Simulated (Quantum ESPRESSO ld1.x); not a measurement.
Problem. The mean radii <r> (bohr) of the occupied orbitals of an atom or ion are listed with their occupations. All-electron calculation, Dirac Kohn-Sham, HCTH/120, spin-unpolarised, spherical densities, point nucleus. Program: ld1.x of Quantum ESPRESSO 7.5.

orbital     occ.      <r>
1s1/2          2  0.01158
2s1/2          2  0.04771
2p1/2          2  0.03803
2p3/2          4  0.04974
3s1/2          2   0.1251
3p1/2          2   0.1168
3p3/2          4   0.1377
3d3/2          4   0.1180
3d5/2          6   0.1239
4s1/2          2   0.2694
4p1/2          2   0.2663
4p3/2          4   0.3059
4d3/2          4   0.2988
4d5/2          6   0.3100
4f5/2          6   0.2915
4f7/2          8   0.2968
5s1/2          2   0.5444
5p1/2          2   0.5598
5p3/2          4   0.6420
5d3/2          4   0.6967
5d5/2          6   0.7240
6s1/2          2    1.176
6p1/2          2    1.288
6p3/2          4    1.521
5f5/2    5.14286   0.9564
5f7/2    6.85714   0.9822

Name the element and its charge. Open shells, if any, are shared by 2j + 1.

Solution. Z = 102, nobelium, charge +4: No4+ in [Rn] 5f12. The 1s radius gives Z: for a bare nucleus <r> = (2 gamma + 1)/(2Z) with gamma = sqrt(1 - (Z/c)^2), 0.01145 bohr for Z = 102, and screening makes it slightly larger (0.01158 here). The occupations add up to 98, and the charge is Z minus that.

The run behind this took 1.4 s of wall time on one thread (processor not recorded).
